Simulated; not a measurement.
The numbers below are computed, except where a source is named.
Species: Th66+. Configuration: [Ar] 3d6 (the NIST ground configuration).

Code: a radial shooting solver on a logarithmic mesh with Libxc functionals. Model: Dirac Kohn-Sham, PBE, spin-unpolarised, spherical densities, point nucleus; open shells are shared between the two j in proportion to 2j + 1.

Energy parts (hartree):
| part | energy |
|---|---|
| total | -22114.7537 |
| kinetic | 27575.6527 |
| electron-nucleus | -52263.9763 |
| Hartree | 2853.3354 |
| exchange-correlation | -279.7656 |

Orbitals (lengths in bohr, moments of r in powers of bohr; r(max) is where P^2 peaks):
| orbital | occ. | eigenvalue (hartree) | <r^2> | r(max) | <1/r> | small-component weight |
|---|---|---|---|---|---|---|
| 1s1/2 | 2 | -4211.509 | 0.0002779 | 0.008434 | 118.4 | 1.21e-01 |
| 2s1/2 | 2 | -918.7835 | 0.004073 | 0.05005 | 29.90 | 2.87e-02 |
| 2p1/2 | 2 | -892.7086 | 0.002818 | 0.03592 | 29.76 | 2.87e-02 |
| 2p3/2 | 4 | -765.2600 | 0.003960 | 0.04454 | 22.33 | 2.46e-02 |
| 3s1/2 | 2 | -343.2251 | 0.02470 | 0.1385 | 11.34 | 1.05e-02 |
| 3p1/2 | 2 | -332.4060 | 0.02205 | 0.1280 | 11.23 | 1.05e-02 |
| 3p3/2 | 4 | -300.5066 | 0.02717 | 0.1440 | 9.249 | 9.33e-03 |
| 3d3/2 | 2.4 | -284.9127 | 0.01999 | 0.1100 | 9.117 | 9.13e-03 |
| 3d5/2 | 3.6 | -278.1054 | 0.02132 | 0.1142 | 8.708 | 8.84e-03 |
| 4s1/2 | 0 | -175.6807 | 0.09061 | 0.2845 | 5.686 | 5.14e-03 |
| 4p1/2 | 0 | -170.9555 | 0.08714 | 0.2774 | 5.618 | 5.07e-03 |
| 4p3/2 | 0 | -159.1326 | 0.1010 | 0.3010 | 4.888 | 4.69e-03 |

The highest occupied level is 3d5/2 at -7567.6 eV. The density falls to 0.001 e/bohr^3 at r = 0.50 bohr. For comparison, the ionisation energy in NIST's Atomic Spectra Database is 7650 eV (theoretical). In exact Kohn-Sham theory the highest level is minus the ionisation energy, but local and semilocal functionals leave it too shallow, through self-interaction and a potential that decays too fast; potentials with the right tail come closer. Summed over all electrons, <r^2> = 0.3571 bohr^2, which gives a Langevin (diamagnetic) susceptibility term of -0.283 x 10^-6 cm^3/mol.

Beside tabulated values, note that spin-unpolarised runs miss the spin-polarisation part of the exchange energy of open shells.

Time and hardware: the calculation behind this took 0.07 s (wall time) on one thread (processor not recorded).
